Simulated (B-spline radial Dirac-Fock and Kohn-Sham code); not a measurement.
Ionisation of each subshell: U⁺

System: uranium as U⁺, [Rn] 5f3 6d1 7s1 (an excited configuration); nuclear rms radius 5.8571 fm (A = 238).

The computed values come from a B-spline atomic structure program: Dirac-Fock ΔSCF + Breit + QED. No correlation. Energies are counted from the vacuum level. Subshells whose hole state is unreliable or did not converge are left out.

All terms are in eV, carry their sign (relaxation lowers the binding energy) and add up to the binding energy; ⟨r⟩ is the mean radius of the orbital in the initial state.

```
  subshell  −ε (Koopmans)  relaxation    Gaunt  retardation  self-energy  vacuum polarisation  binding energy  ⟨r⟩ (bohr)
    K (1s)       116445.9     -105.55  -531.10        51.31      -341.24                85.14        115604.5       0.014
   L1 (2s)        21942.0      -63.63   -64.43         4.99       -55.74                13.40         21776.6       0.057
L2 (2p1/2)        21132.1      -69.45  -108.81        10.42        -4.84                 1.56         20961.0       0.046
L3 (2p3/2)        17300.7      -63.38   -68.98        16.42        -5.09                -0.40         17179.2       0.056
   M1 (3s)         5627.9      -36.48   -12.66         0.97       -13.08                 3.13          5569.7       0.147
M2 (3p1/2)         5260.4      -38.07   -21.48         1.68        -1.46                 0.40          5201.5       0.138
M3 (3p3/2)         4368.5      -34.73   -13.12         3.30        -1.34                -0.13          4322.5       0.157
M4 (3d3/2)         3788.8      -38.44    -9.55         0.93         0.85                -0.14          3742.4       0.135
M5 (3d5/2)         3609.2      -37.34    -6.66         1.01         0.39                -0.13          3566.4       0.141
   N1 (4s)         1484.1      -17.43    -2.84         0.21        -3.46                 0.84          1461.4       0.320
N2 (4p1/2)         1317.3      -17.57    -4.96         0.37        -0.31                 0.10          1294.9       0.318
N3 (4p3/2)         1081.8      -15.81    -2.70         0.78        -0.28                -0.04          1063.8       0.353
N4 (4d3/2)          815.0      -16.08    -1.50         0.12         0.26                -0.05           797.7       0.351
N5 (4d5/2)          771.3      -15.56    -0.82         0.14         0.15                -0.04           755.2       0.361
N6 (4f5/2)          419.6      -16.35     0.15        -0.10         0.23                -0.03           403.5       0.351
N7 (4f7/2)          408.4      -16.07     0.46        -0.10         0.19                -0.03           392.8       0.357
   O1 (5s)          348.6       -7.53    -0.57         0.03        -0.83                 0.20           339.9       0.672
O2 (5p1/2)          281.5       -7.21    -1.00         0.06        -0.04                 0.02           273.3       0.700
O3 (5p3/2)          226.1       -6.35    -0.47         0.16        -0.03                -0.02           219.4       0.775
O4 (5d3/2)          124.3       -5.56    -0.13         0.00         0.08                -0.01           118.7       0.870
O5 (5d5/2)          115.9       -5.31     0.00         0.01         0.06                -0.01           110.6       0.898
 O6,7 (5f)          14.90       -2.61     0.12        -0.02         0.04                -0.01               ?       1.455
P2 (6p1/2)          42.42       -1.80    -0.15         0.01         0.00                 0.00           40.47       1.661
P3 (6p3/2)          32.65       -1.36    -0.06         0.02         0.00                 0.00           31.26       1.888
 P4,5 (6d)          10.83       -0.37     0.01         0.00         0.01                 0.00           10.47       3.027
   Q1 (7s)          11.07       -0.12    -0.01         0.00        -0.02                 0.01           10.92       3.963
```

**Question.** Which binding energy belongs in the row of O6,7 (5f)?

**Answer.** 12.42 eV, the sum of the terms in that row (to rounding).

For the deepest level, K (1s), the Breit terms make up -0.415 % of the binding energy, QED -0.222 % and orbital relaxation -0.091 %.

Spin-orbit splittings: 2p 3781.8 eV, 3p 879.0 eV, 3d 176.0 eV, 4p 231.1 eV, 4d 42.50 eV, 4f 10.67 eV, 5p 53.92 eV, 5d 8.06 eV.
